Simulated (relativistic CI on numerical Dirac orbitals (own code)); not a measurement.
**Slater and spin-orbit integrals, Mt XII**

Calculated at this level of theory: Dirac-Coulomb-Breit CI, KLI orbitals optimised for each configuration, a model potential for QED, unscaled Slater integrals (own radial code, finite nucleus).

Slater integrals F^k, G^k are unscaled and averaged over j, outside the closed core [Xe] 4f14 5d10; ζ comes from projecting the Hamiltonian with its Breit term on Σ l·s of the shell.

- 5f12 6s2 6p6: F^2(5f,5f) = 136970, F^4(5f,5f) = 91717, F^6(5f,5f) = 68310, ζ(5f) = 11546 cm⁻¹; <r>(5f) = 0.7415, <r^2>(5f) = 0.6343 (bohr units).
- 5f14 6s2 6p4: F^2(6p,6p) = 93549, ζ(6p) = 218770 cm⁻¹; <r>(6p) = 1.145, <r^2>(6p) = 1.462 (bohr units).
- 5f13 6s2 6p5: ζ(5f) = 11175, F^2(5f,6p) = 85264, G^2(5f,6p) = 43478, G^4(5f,6p) = 34729, ζ(6p) = 222550 cm⁻¹; <r>(5f) = 0.7476, <r^2>(5f) = 0.6454, <r>(6p) = 1.138, <r^2>(6p) = 1.445 (bohr units).

Averages of the first 10 configurations, taken without configuration mixing, which lowers the lowest level and can move excited configurations by several eV; other configurations of the list can lie among them:

```
  Configuration  Parity  States  Average energy above the lowest level (eV)
   5f12 6s2 6p6    even      91                                        39.0
   5f14 6s2 6p4    even      15                                        27.8
   5f13 6s2 6p5    even      84                                        32.3
5f12 6s2 6p5 6d     odd    5460                                       104.5
    5f14 6s 6p5     odd      12                                        94.2
       5f14 6p6    even       1                                       164.9
5f13 6s2 6p4 6d     odd    2100                                        97.1
    5f13 6s 6p6     odd      28                                       101.0
5f13 6s2 6p4 7s     odd     420                                       115.9
5f12 6s2 6p5 6f    even    7644                                       157.9
```

Run time: the calculation behind this took 3.8 s on one thread (processor not recorded).
